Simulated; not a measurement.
Excited configurations of Es LXXXII: one electron is placed in a higher orbital outside [Ne] 3s2 3p5. The ground configuration is [Ar]. All-electron calculation, scalar-relativistic Kohn-Sham, BLYP, spin-unpolarised, spherical densities, point nucleus. Program: a radial shooting solver on a logarithmic mesh with Libxc functionals. Excitation = E - E(ground); binding = E(ion) - E, where the ion is the core of charge +82; n* = 82/sqrt(2 binding) in atomic units. These energies are relativistic, and a one-electron ion of charge +82 with no core already has n* below n in this formula (scalar-relativistic equation, point nucleus: 3d 2.973, 4p 3.913, 5d 4.955, 6s 5.824, 6f 5.971, 7s 6.821, 7f 6.968). The quantum defect is therefore taken as that value minus n*, so that it holds no relativistic shift of the bare ion.

| outer orbital | excitation (eV) | binding (eV) | n* | quantum defect | <r> (bohr) |
|---|---|---|---|---|---|
| 3d | 924.91 | 11034.2 | 2.879 | 0.093 | 0.1156 |
| 4p | 5498.8 | 6460.3 | 3.763 | 0.150 | 0.2472 |
| 5d | 8102.9 | 3856.2 | 4.871 | 0.084 | 0.3975 |
| 6s | 9035.0 | 2924.1 | 5.593 | 0.231 | 0.5713 |
| 6f | 9360.2 | 2599.0 | 5.933 | 0.038 | 0.5697 |
| 7s | 9855.6 | 2103.5 | 6.595 | 0.226 | 0.7965 |
| 7f | 10055.9 | 1903.3 | 6.933 | 0.035 | 0.8047 |

The Delta-SCF ionisation energy is 11959.2 eV (NIST Atomic Spectra Database: 11570 eV, theoretical). Self-interaction in the functional shifts the binding energies and quantum defects, so they are the method's values and not measured ones. Spin polarisation and multiplet splitting are left out, so open shells lie too high by an amount that depends on their filling. Spin-orbit splitting is averaged out at the scalar-relativistic level.

Beside tabulated values, note that spin-unpolarised runs miss the spin-polarisation part of the exchange energy of open shells, and scalar-relativistic runs lack spin-orbit coupling.

Timing: 9 timed runs behind this took 0.09 to 1.6 s of wall time each (median 0.1 s), on one thread (processor not recorded).
